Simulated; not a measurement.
Consider the ligand exchange at the Si–C bond: `[SiH3]C1([SiH3])[SiH2]S1` + `[NH2][SnH]([OH])[F]` → `[NH2][SnH]([F])[O][SiH3]` + `[SiH3]C1[SiH2]S1`.

Program: an electronic-structure code. Geometries: PBE0-D4/def2-TZVP. ΔE: electronic, gas phase. CCSD(T)/CBS is the MP2 limit (def2-TZVPP, def2-QZVPP) plus CCSD(T) − MP2 in def2-TZVPP, frozen cores. Functionals use def2-TZVPP. B3LYP here is the variant with VWN-RPA as its local correlation; programs differ in this. Elements past krypton have def2 core potentials. For Sn outer-core shells are correlated without core-valence functions, which leaves a few kJ/mol of doubt a bond. Each species was taken in one conformer, which may not be the lowest.

Question: Is it downhill or uphill in electronic energy at CCSD(T)/CBS, and by how much? (Estimate.)

Answer: The calculation gave: Downhill: ΔE = -0.86 eV.

Question: What do these levels give: PBE0-D4, PBE, r2SCAN, PBE0, B3LYP, MP2/def2-TZVPP, CCSD/def2-TZVPP, HF/def2-QZVPP, MP2/def2-QZVPP, SCS-MP2/def2-QZVPP, HF/CBS(def2), MP2/CBS(def2)? (An estimate is asked.)

Answer: Computed: PBE0-D4 -0.77, PBE -0.77, r2SCAN -0.87, PBE0 -0.82, B3LYP -0.98, MP2/def2-TZVPP -0.83, CCSD/def2-TZVPP -0.92, HF/def2-QZVPP -1.20, MP2/def2-QZVPP -0.82, SCS-MP2/def2-QZVPP -0.90, HF/CBS(def2) -1.21, MP2/CBS(def2) -0.81 eV.

Largest T1 diagnostic among the species: 0.014.

From PBE to PBE0 (25 % exact exchange), in def2-TZVPP and without D4, ΔE moves by −0.05 eV. In def2-TZVPP, CCSD(T) changes the Hartree–Fock value by +0.31 eV (the triples alone add +0.05 eV) and MP2 changes it by +0.36 eV. The D4 term adds +0.10 eV with B3LYP and +0.05 eV with PBE0; it sums over pairs of atoms, weighted by their polarisabilities, and B3LYP, whose exchange is more repulsive, gets the larger term.

Wall-clock times of runs on species here (8 to 13 atoms): PBE0-D4/def2-TZVPP single point (4 runs), 2.9 to 6.5 s each on 2 to 4 threads; CCSD(T)/def2-TZVPP single point (4 runs), 6 s to 11 min each on 2 to 4 threads, plus one NVIDIA H100 GPU for one of the runs. They ran on various AMD EPYC and Arm Neoverse processors. The hosts and some GPUs were shared with other jobs. The program was a development build.
